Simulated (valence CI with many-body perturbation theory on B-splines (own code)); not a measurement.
## Questions on Fm²⁹⁺

Level of theory: valence CI with perturbative core correlation (CI+MBPT): three valence electrons over a frozen Dirac-Fock core [Xe] 4f14, radial functions for each j: 7 s, 7 p, 8 d, 6 f, 4 g, 1 h, with the one-electron correlation potential Σ1, the two-electron term Σ2, the three-electron term Σ3, Breit, model QED; selected CI, second order for the rest, scaled by the run's own slope (own B-spline code, finite nucleus).

The last digits are not significant, and no measured levels were compared; by estimate large intervals hold to a few tenths of a per cent, small ones and those within an open d or f shell to about a per cent. The list stops below the first excitations out of the core.

Levels are named by their leading jj configuration (3d3/2^4 stands for four electrons in 3d with j = 3/2), which in mixed levels can hold well under half, so a name can repeat and another be missing.

Rates and lifetimes use the calculated energies. Strong lines usually hold to 10 to 20 %, long lifetimes can be off by a factor of two.

Q: What is the ground level?

A: (5d3/2^3) J=3/2, composition 44 % 5d3 4F + 39 % 5d3 2D + 11 % 5d3 2P, g = 0.729.

Q: How well does LS coupling describe the low levels?

A: Among the lowest 19 levels the leading LS term, summed over configurations, holds 57 % on average. For single configurations the figures are 57 % in LS and 98 % in jj coupling. Terms mix most in the J = 3/2 level at 18.449 eV, where the leading one holds 39 %.

Q: What is the ionisation energy?

A: 873.12 eV; NIST lists 871 ± 4 eV (theoretical).

Time and hardware: the calculation behind this needed 45 s (wall time) on one thread of Intel Xeon at 2.3 GHz. The host was shared with other jobs, which can slow a run.
